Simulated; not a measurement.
The numbers below are computed, except where a source is named.
Species: Ac. Configuration: [Rn] 6d1 7s2. Code: a radial shooting solver on a logarithmic mesh with Libxc functionals. Model: scalar-relativistic Kohn-Sham, HCTH/407, spin-unpolarised, spherical densities, point nucleus.

Normalised radial functions P(r) = r R(r), r in bohr:

r,5s,5p
0.0009117,0.1238,0.0039
0.001485,0.1681,0.0085
0.0024,0.2177,0.0184
0.00391,0.2620,0.0395
0.006319,0.2714,0.0814
0.01021,0.1979,0.1578
0.01664,-0.0110,0.2749
0.02688,-0.3028,0.3772
0.04345,-0.3951,0.2977
0.07078,0.0842,-0.1452
0.1144,0.5889,-0.5327
0.1863,-0.1968,0.0935
0.3011,-0.7662,0.7561
0.4866,0.8264,-0.4676
0.7928,1.3054,-1.3281
1.281,0.3311,-0.5182
2.07,0.0152,-0.0452
3.373,0.0001,-0.0005
5.451,0.0000,0.0000
8.88,0.0000,0.0000
14.35,0.0000,0.0000

5s: eigenvalue -264.51 eV, 4 radial nodes at r = 0.0163, 0.0668, 0.173, 0.394 bohr, <r> = 0.713 bohr, 90 % of the charge inside 1.01 bohr. 5p: eigenvalue -176.66 eV, 3 radial nodes at r = 0.0623, 0.179, 0.426 bohr, <r> = 0.803 bohr, 90 % of the charge inside 1.14 bohr.

Run time: the run behind this took 0.31 s of wall time on one thread (processor not recorded).
